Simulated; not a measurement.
Q: Spin polarisation of the 4s1 shell in the germanium ion Ge3+. Start: [Ar] 3d10 4s(up 0.5, down 0.5); electrons of 4s are moved from spin down to spin up, other shells keep equal spins. All-electron calculation, non-relativistic Kohn-Sham, PBE, spin-polarised, spherical densities, point nucleus. Program: a radial shooting solver on a logarithmic mesh with Libxc functionals. Estimate the energy gained and the exchange splitting at a moment of 1 Bohr magnetons.

A: At moment 1 the spin-polarisation energy is -0.375 eV and the 4s exchange splitting 1.591 eV, that is 1.591 eV per Bohr magneton; E = -I m^2/4 would give I = 1.501 eV.

Timing: two timed runs behind this needed 0.21 s of wall time each, on one thread (processor not recorded).
